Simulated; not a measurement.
`[NH2][Mo](=[O])([F])=[S]` + `N#COCO` → `[NH2][Mo](=[O])([OH])=[S]` + `N#COCF`  (formal exchange of groups at a Mo–F bond)

Isolated molecules relaxed with PBE0-D4/def2-TZVP; ΔE leaves out vibrations. CCSD(T)/CBS adds triple-zeta CCSD(T) − MP2 to the extrapolated MP2 energy (def2 sets, frozen cores). This one scheme is used for every species. Functionals use def2-TZVPP. def2 core potentials past Kr. For Mo outer-core shells are correlated without core-valence functions, which leaves a few kJ/mol of doubt a bond. Each species was taken in one conformer, which may not be the lowest.

| level | ΔE (kJ/mol) |
| --- | --- |
| PBE-D4 | 41.7 |
| PBE | 43.1 |
| PBE0 | 39.9 |
| HF/CBS(def2) | 35.0 |

**Question.** What does CCSD(T)/CBS give? (An estimate is asked.)

**Answer.** The calculation gave: +35.8 kJ/mol. The listed levels differ from it by 5.9, 7.3, 4.1, -0.8 kJ/mol.

Largest T1 diagnostic among the species: 0.025, so the coupled-cluster value is less sure than usual.

From PBE to PBE0 (25 % exact exchange), in def2-TZVPP and without D4, ΔE moves by −3.2 kJ/mol.

CCSD(T)/CBS has its own doubt, a few kJ/mol and more with outer-core shells, so smaller differences from it don't rank the levels.

Wall-clock times of runs on species here: CCSD(T)/def2-TZVPP single point (4 runs), 11 s to 3.5 min each. They ran on 2 to 4 threads of various AMD EPYC, Arm Neoverse and Intel Xeon processors, plus one NVIDIA H100 GPU for one of the runs. Shared hosts and GPUs; development build.
